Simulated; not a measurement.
Reactions of CH₅BFNO (`NB(O)CF`).

Calculated with an electronic-structure code (gas phase, PBE0-D4/def2-TZVP geometries, no zero-point term in ΔE). CCSD(T)/CBS adds triple-zeta CCSD(T) − MP2 to the extrapolated MP2 energy (def2 sets, frozen cores). This one scheme is used for every species. Functionals use def2-TZVPP. B3LYP here is the variant with VWN-RPA as its local correlation; programs differ in this. For Sc, Ti outer-core shells are correlated without core-valence functions, which leaves a few kJ/mol of doubt a bond. Scalar relativity is left out up to krypton. Each species was taken in one conformer, which may not be the lowest.

```csv
reaction,CCSD(T)/CBS(def2) (kJ/mol)
`NB(O)CF` + `CO[SiH2]C#N` → `COB(N)O` + `N#C[SiH2]CF`,?
`NB(O)CF` + H₂ → `CB(N)O` + H–F,?
`NB(O)CF` + `C=CCO[SiH3]` → `C=CB(N)CF` + `OCO[SiH3]`,140
`NB(O)CF` + `CC(F)S` → `OB(F)CF` + `CC(N)S`,?
`NB(O)CF` + `[CH3][Sc]([CH3])[OH]` → `OB(O)CF` + `[CH3][Sc]([CH3])[NH2]`,70
`NB(O)CF` + titanium tetrachloride → `OB(Cl)CF` + `[NH2][Ti]([Cl])([Cl])[Cl]`,100
`NB(O)CF` + `CC(O)CO` → `NB(O)CO` + `CC(O)CF`,7
`NB(O)CF` + `OB(F)O[SiH3]` → `NB(O)O[SiH3]` + `OB(F)CF`,8
`NB(O)CF` + `BO` → `BOCF` + `NBO`,50
`NB(O)CF` + `BSC` → `NBCF` + `CSBO`,-5
```

Task: Fill in the missing values. (Estimate.)

Result: the program gave: `NB(O)CF` + `CO[SiH2]C#N` → `COB(N)O` + `N#C[SiH2]CF`: +2.0 kJ/mol; `NB(O)CF` + H₂ → `CB(N)O` + H–F: -123.5 kJ/mol; `NB(O)CF` + `CC(F)S` → `OB(F)CF` + `CC(N)S`: -43.0 kJ/mol.

Largest T1 diagnostic: 0.025, for `[Cl][Ti]([Cl])([Cl])[Cl]`.

Wall times of runs on species here (2 to 13 atoms): PBE0-D4/def2-TZVPP single point (30 runs), 0.05 to 7 s each on 2 to 4 threads; CCSD(T)/def2-TZVPP single point (30 runs), 0.1 s to 7.8 min each on 2 to 4 threads, plus one NVIDIA H100 GPU for one of the runs. They ran on various AMD EPYC, Arm Neoverse and Intel Xeon processors (where recorded). Some hosts and some GPUs were shared with other jobs. The program was a development build.
